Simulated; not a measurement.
Values are calculated unless marked as measured or tabulated.
Species: the einsteinium ion Es57+. Configuration: [Kr] 4d6. Level of theory: Dirac Kohn-Sham, relativistic LDA (MacDonald-Vosko exchange, VWN5 correlation), spin-unpolarised, spherical densities, finite nucleus; open shells fill j = l - 1/2 first; Fermi nuclear charge, rms radius 5.85 fm (estimated from 0.836 A^(1/3) + 0.57 fm) (a radial shooting solver on a logarithmic mesh with Libxc functionals).

Radial electron density D(r) = 4 pi r^2 rho(r):

r (bohr),D(r) (e/bohr)
0.001395,50.03
0.001787,65.45
0.002309,84.34
0.002958,104.7
0.003821,126.1
0.004897,144.4
0.006326,156.8
0.008106,159.6
0.01047,153.0
0.01342,142.8
0.0172,139.3
0.02221,152.3
0.02846,177.3
0.03677,193.9
0.04712,182.2
0.06086,157.7
0.07799,160.1
0.1007,180.5
0.1291,157.0
0.1668,95.43
0.2137,74.16
0.2761,73.76
0.3538,41.89
0.4533,10.24
0.5856,0.8290
0.7504,0.02077

D(r) has 4 maxima, at r = 0.00766, 0.0377, 0.104, 0.251 bohr, and minima at 0.0163, 0.0675, 0.210 bohr, inside which lie 2.11, 10.88, 29.52 electrons.

Cost: the calculation behind this took 0.11 s of wall time on one thread (processor not recorded).
